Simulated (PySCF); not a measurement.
PySCF job for C₄H₄F₂O₂, SMILES O=C[C@@H]1CC(F)(F)O1, B3LYP/def2-TZVP. Geometry: B3LYP-D3(BJ)/def2-SVP. The structure was generated by enumeration; whether it is a known compound was not checked. One conformer was computed; it need not be the lowest.

```python
import numpy as np
from pyscf import gto, scf, dft, lo
from pyscf.data import radii

mol = gto.M(
    atom='''
    O     3.09168018    0.24677523    0.09585236
    C     2.01408241   -0.17902409   -0.22461406
    C     0.74348968    0.64175126   -0.14381047
    C    -0.14752252    0.34871991    1.09036044
    C    -1.13912905   -0.14557086    0.03795179
    F    -1.45448798   -1.45324363    0.09085582
    F    -2.29911526    0.52689376   -0.05188172
    O    -0.29116215    0.13721703   -1.02367679
    H     1.85571748   -1.23088071   -0.58095158
    H     0.96555338    1.70440924   -0.32545322
    H     0.21113241   -0.43505366    1.77012418
    H    -0.47964122    1.23147878    1.64878296
    ''',
    basis='def2-TZVP',
    charge=0,
    spin=0,
    max_memory=1600,
    verbose=4,
)
mf = dft.RKS(mol, xc='b3lyp').density_fit(auxbasis='def2-universal-jkfit')
mf.grids.level = 3
mf.conv_tol = 1e-10
mf.max_cycle = 100
mf.kernel()
mf.analyze()

# [left out here: the lines that compute and print the populations, bond orders and multipoles]
```

Program output:

```
[...]
MO #265 energy= 22.381766375123    occ= 0
MO #266 energy= 22.3843895862367   occ= 0
MO #267 energy= 22.7049342419871   occ= 0
MO #268 energy= 22.7940430953391   occ= 0
MO #269 energy= 43.7379219344209   occ= 0
MO #270 energy= 44.1400493160397   occ= 0
MO #271 energy= 57.1666676756603   occ= 0
MO #272 energy= 57.1803547805909   occ= 0
 ** Mulliken pop on meta-lowdin orthogonal AOs  **
 ** Mulliken pop  **
pop of  0 O 1s            1.99994
pop of  0 O 2s            1.68039
pop of  0 O 3s            0.00939
pop of  0 O 4s            0.00055
pop of  0 O 5s            0.00005
pop of  0 O 2px           1.55342
pop of  0 O 2py           1.76329
pop of  0 O 2pz           1.33427
pop of  0 O 3px           0.00280
pop of  0 O 3py           0.00664
pop of  0 O 3pz           0.00134
pop of  0 O 4px           0.00015
pop of  0 O 4py           0.00012
pop of  0 O 4pz           0.00002
pop of  0 O 3dxy          0.00425
pop of  0 O 3dyz          0.00063
pop of  0 O 3dz^2         0.00212
pop of  0 O 3dxz          0.00376
pop of  0 O 3dx2-y2       0.00454
pop of  0 O 4dxy          0.00024
pop of  0 O 4dyz          0.00003
pop of  0 O 4dz^2         0.00012
pop of  0 O 4dxz          0.00014
pop of  0 O 4dx2-y2       0.00027
pop of  0 O 4f-3          0.00044
pop of  0 O 4f-2          0.00012
pop of  0 O 4f-1          0.00002
pop of  0 O 4f+0          0.00010
pop of  0 O 4f+1          0.00014
pop of  0 O 4f+2          0.00016
pop of  0 O 4f+3          0.00020
pop of  1 C 1s            1.99989
pop of  1 C 2s            0.98448
pop of  1 C 3s            0.00905
pop of  1 C 4s            0.00078
pop of  1 C 5s            0.00018
pop of  1 C 2px           0.89030
pop of  1 C 2py           1.02875
pop of  1 C 2pz           0.76032
pop of  1 C 3px           0.01640
pop of  1 C 3py           0.00712
pop of  1 C 3pz           0.00332
pop of  1 C 4px           0.00108
pop of  1 C 4py           0.00066
pop of  1 C 4pz           0.00033
pop of  1 C 3dxy          0.00436
pop of  1 C 3dyz          0.00106
pop of  1 C 3dz^2         0.00167
pop of  1 C 3dxz          0.00214
pop of  1 C 3dx2-y2       0.00288
pop of  1 C 4dxy          0.00037
pop of  1 C 4dyz          0.00011
pop of  1 C 4dz^2         0.00010
pop of  1 C 4dxz          0.00029
pop of  1 C 4dx2-y2       0.00076
pop of  1 C 4f-3          0.00116
pop of  1 C 4f-2          0.00020
pop of  1 C 4f-1          0.00029
pop of  1 C 4f+0          0.00055
pop of  1 C 4f+1          0.00051
pop of  1 C 4f+2          0.00053
pop of  1 C 4f+3          0.00049
pop of  2 C 1s            1.99989
pop of  2 C 2s            1.00378
pop of  2 C 3s            0.00425
pop of  2 C 4s            0.00106
pop of  2 C 5s            0.00010
pop of  2 C 2px           0.89973
pop of  2 C 2py           1.08256
pop of  2 C 2pz           0.88832
pop of  2 C 3px           0.00620
pop of  2 C 3py           0.00411
pop of  2 C 3pz           0.00518
pop of  2 C 4px           0.00107
pop of  2 C 4py           0.00070
pop of  2 C 4pz           0.00015
pop of  2 C 3dxy          0.00333
pop of  2 C 3dyz          0.00178
pop of  2 C 3dz^2         0.00170
pop of  2 C 3dxz          0.00171
pop of  2 C 3dx2-y2       0.00245
pop of  2 C 4dxy          0.00027
pop of  2 C 4dyz          0.00021
pop of  2 C 4dz^2         0.00046
pop of  2 C 4dxz          0.00042
pop of  2 C 4dx2-y2       0.00058
pop of  2 C 4f-3          0.00108
pop of  2 C 4f-2          0.00007
pop of  2 C 4f-1          0.00021
pop of  2 C 4f+0          0.00020
pop of  2 C 4f+1          0.00050
pop of  2 C 4f+2          0.00009
pop of  2 C 4f+3          0.00045
pop of  3 C 1s            1.99988
pop of  3 C 2s            1.03664
pop of  3 C 3s            0.00285
pop of  3 C 4s            0.00106
pop of  3 C 5s            0.00006
pop of  3 C 2px           1.00980
pop of  3 C 2py           1.13168
pop of  3 C 2pz           1.04625
pop of  3 C 3px           0.00417
pop of  3 C 3py           0.00361
pop of  3 C 3pz           0.00426
pop of  3 C 4px           0.00069
pop of  3 C 4py           0.00048
pop of  3 C 4pz           0.00065
pop of  3 C 3dxy          0.00130
pop of  3 C 3dyz          0.00110
pop of  3 C 3dz^2         0.00198
pop of  3 C 3dxz          0.00173
pop of  3 C 3dx2-y2       0.00130
pop of  3 C 4dxy          0.00033
pop of  3 C 4dyz          0.00058
pop of  3 C 4dz^2         0.00022
pop of  3 C 4dxz          0.00026
pop of  3 C 4dx2-y2       0.00034
pop of  3 C 4f-3          0.00007
pop of  3 C 4f-2          0.00091
pop of  3 C 4f-1          0.00024
pop of  3 C 4f+0          0.00023
pop of  3 C 4f+1          0.00015
pop of  3 C 4f+2          0.00089
pop of  3 C 4f+3          0.00012
pop of  4 C 1s            1.99991
pop of  4 C 2s            0.87445
pop of  4 C 3s            0.01090
pop of  4 C 4s            0.00044
pop of  4 C 5s            0.00014
pop of  4 C 2px           0.74282
pop of  4 C 2py           0.69438
pop of  4 C 2pz           0.88694
pop of  4 C 3px           0.01171
pop of  4 C 3py           0.01387
pop of  4 C 3pz           0.01259
pop of  4 C 4px           0.00052
pop of  4 C 4py           0.00072
pop of  4 C 4pz           0.00023
pop of  4 C 3dxy          0.00543
pop of  4 C 3dyz          0.00487
pop of  4 C 3dz^2         0.00251
pop of  4 C 3dxz          0.00503
pop of  4 C 3dx2-y2       0.00517
pop of  4 C 4dxy          0.00060
pop of  4 C 4dyz          0.00014
pop of  4 C 4dz^2         0.00061
pop of  4 C 4dxz          0.00030
pop of  4 C 4dx2-y2       0.00063
pop of  4 C 4f-3          0.00090
pop of  4 C 4f-2          0.00028
pop of  4 C 4f-1          0.00025
pop of  4 C 4f+0          0.00026
pop of  4 C 4f+1          0.00073
pop of  4 C 4f+2          0.00028
pop of  4 C 4f+3          0.00072
pop of  5 F 1s            1.99996
pop of  5 F 2s            1.83865
pop of  5 F 3s            0.00516
pop of  5 F 4s            0.00091
pop of  5 F 5s            0.00005
pop of  5 F 2px           1.91665
pop of  5 F 2py           1.56515
pop of  5 F 2pz           1.93868
pop of  5 F 3px           0.00336
pop of  5 F 3py           0.00158
pop of  5 F 3pz           0.00354
pop of  5 F 4px           0.00017
pop of  5 F 4py           0.00034
pop of  5 F 4pz           0.00014
pop of  5 F 3dxy          0.00191
pop of  5 F 3dyz          0.00140
pop of  5 F 3dz^2         0.00122
pop of  5 F 3dxz          0.00015
pop of  5 F 3dx2-y2       0.00326
pop of  5 F 4dxy          0.00023
pop of  5 F 4dyz          0.00015
pop of  5 F 4dz^2         0.00015
pop of  5 F 4dxz          0.00003
pop of  5 F 4dx2-y2       0.00038
pop of  5 F 4f-3          0.00013
pop of  5 F 4f-2          0.00002
pop of  5 F 4f-1          0.00009
pop of  5 F 4f+0          0.00003
pop of  5 F 4f+1          0.00001
pop of  5 F 4f+2          0.00004
pop of  5 F 4f+3          0.00011
pop of  6 F 1s            1.99996
pop of  6 F 2s            1.83746
pop of  6 F 3s            0.00521
pop of  6 F 4s            0.00089
pop of  6 F 5s            0.00005
pop of  6 F 2px           1.64213
pop of  6 F 2py           1.84044
pop of  6 F 2pz           1.93551
pop of  6 F 3px           0.00192
pop of  6 F 3py           0.00308
pop of  6 F 3pz           0.00351
pop of  6 F 4px           0.00031
pop of  6 F 4py           0.00019
pop of  6 F 4pz           0.00014
pop of  6 F 3dxy          0.00319
pop of  6 F 3dyz          0.00042
pop of  6 F 3dz^2         0.00125
pop of  6 F 3dxz          0.00117
pop of  6 F 3dx2-y2       0.00199
pop of  6 F 4dxy          0.00037
pop of  6 F 4dyz          0.00005
pop of  6 F 4dz^2         0.00015
pop of  6 F 4dxz          0.00013
pop of  6 F 4dx2-y2       0.00024
pop of  6 F 4f-3          0.00017
pop of  6 F 4f-2          0.00004
pop of  6 F 4f-1          0.00003
pop of  6 F 4f+0          0.00003
pop of  6 F 4f+1          0.00007
pop of  6 F 4f+2          0.00002
pop of  6 F 4f+3          0.00007
pop of  7 O 1s            1.99994
pop of  7 O 2s            1.66997
pop of  7 O 3s            0.00498
pop of  7 O 4s            0.00080
pop of  7 O 5s            0.00005
pop of  7 O 2px           1.35024
pop of  7 O 2py           1.75779
pop of  7 O 2pz           1.58146
pop of  7 O 3px           0.00633
pop of  7 O 3py           0.00558
pop of  7 O 3pz           0.00242
pop of  7 O 4px           0.00020
pop of  7 O 4py           0.00023
pop of  7 O 4pz           0.00033
pop of  7 O 3dxy          0.00062
pop of  7 O 3dyz          0.00337
pop of  7 O 3dz^2         0.00396
pop of  7 O 3dxz          0.00435
pop of  7 O 3dx2-y2       0.00067
pop of  7 O 4dxy          0.00014
pop of  7 O 4dyz          0.00022
pop of  7 O 4dz^2         0.00033
pop of  7 O 4dxz          0.00014
pop of  7 O 4dx2-y2       0.00013
pop of  7 O 4f-3          0.00012
pop of  7 O 4f-2          0.00017
pop of  7 O 4f-1          0.00006
pop of  7 O 4f+0          0.00005
pop of  7 O 4f+1          0.00007
pop of  7 O 4f+2          0.00018
pop of  7 O 4f+3          0.00010
pop of  8 H 1s            0.90580
pop of  8 H 2s            0.00676
pop of  8 H 3s            0.00353
pop of  8 H 2px           0.00027
pop of  8 H 2py           0.00113
pop of  8 H 2pz           0.00014
pop of  9 H 1s            0.85791
pop of  9 H 2s            0.00666
pop of  9 H 3s            0.00327
pop of  9 H 2px           0.00015
pop of  9 H 2py           0.00082
pop of  9 H 2pz           0.00023
pop of  10 H 1s           0.85440
pop of  10 H 2s           0.00510
pop of  10 H 3s           0.00287
pop of  10 H 2px          0.00010
pop of  10 H 2py          0.00037
pop of  10 H 2pz          0.00042
pop of  11 H 1s           0.84756
pop of  11 H 2s           0.00530
pop of  11 H 3s           0.00294
pop of  11 H 2px          0.00013
pop of  11 H 2py          0.00045
pop of  11 H 2pz          0.00029
 [note: PySCF takes these on meta-Lowdin orbitals]
 ** Mulliken atomic charges  **
charge of    0O =     -0.36964
charge of    1C =      0.27986
charge of    2C =      0.08739
charge of    3C =     -0.25385
charge of    4C =      0.72168
charge of    5F =     -0.28364
charge of    6F =     -0.28018
charge of    7O =     -0.39503
charge of    8H =      0.08237
charge of    9H =      0.13096
charge of   10H =      0.13674
charge of   11H =      0.14333
Dipole moment(X, Y, Z, Debye): -0.24704,  0.53582,  1.48720
Mulliken charges [-0.2393  0.0397  0.1935 -0.2819  0.4685 -0.185  -0.1814 -0.2959  0.0991
  0.1094  0.1351  0.1382] spin [0. 0. 0. 0. 0. 0. 0. 0. 0. 0. 0. 0.]
lowdin charges [ 0.1389 -0.2686 -0.2496 -0.1589 -0.6315  0.1824  0.1874  0.2338  0.1206
  0.1497  0.1479  0.1477] spin [0. 0. 0. 0. 0. 0. 0. 0. 0. 0. 0. 0.]
meta_lowdin charges [-0.3696  0.2799  0.0874 -0.2538  0.7217 -0.2836 -0.2802 -0.395   0.0824
  0.131   0.1367  0.1433] spin [0. 0. 0. 0. 0. 0. 0. 0. 0. 0. 0. 0.]
IAO charges [-0.3761  0.2683  0.0526 -0.3164  0.7548 -0.295  -0.2917 -0.4099  0.1073
  0.1643  0.1673  0.1744] spin [0. 0. 0. 0. 0. 0. 0. 0. 0. 0. 0. 0.]
bond order O1-C2: Mayer 2.125, Wiberg (Lowdin) 2.792
bond order O1-C3: Mayer -0.021, Wiberg (Lowdin) 0.191
bond order C2-C3: Mayer 0.897, Wiberg (Lowdin) 1.190
bond order C2-C4: Mayer 0.035, Wiberg (Lowdin) 0.139
bond order C3-C4: Mayer 0.952, Wiberg (Lowdin) 1.108
bond order C3-C5: Mayer 0.023, Wiberg (Lowdin) 0.344
bond order C4-C5: Mayer 0.992, Wiberg (Lowdin) 1.119
bond order C5-F6: Mayer 1.120, Wiberg (Lowdin) 1.742
bond order C5-F7: Mayer 1.134, Wiberg (Lowdin) 1.751
bond order C2-O8: Mayer 0.030, Wiberg (Lowdin) 0.111
bond order C3-O8: Mayer 0.920, Wiberg (Lowdin) 1.315
bond order C4-O8: Mayer -0.031, Wiberg (Lowdin) 0.194
bond order C5-O8: Mayer 1.129, Wiberg (Lowdin) 1.512
bond order C2-H9: Mayer 0.953, Wiberg (Lowdin) 0.861
bond order C3-H10: Mayer 0.933, Wiberg (Lowdin) 0.829
bond order C4-H11: Mayer 0.953, Wiberg (Lowdin) 0.856
bond order C4-H12: Mayer 0.950, Wiberg (Lowdin) 0.859
dipole / D [-0.247   0.5358  1.4872] traceless quadrupole (Buckingham) / D A [[-14.3967  -3.3687  -3.7282]
 [ -3.3687   7.0903   0.6332]
 [ -3.7282   0.6332   7.3064]]
ESP charges [-0.437   0.4125  0.2307 -0.5725  0.7491 -0.2421 -0.2272 -0.4267  0.0234
  0.085   0.1997  0.2052]
```

The run converged.
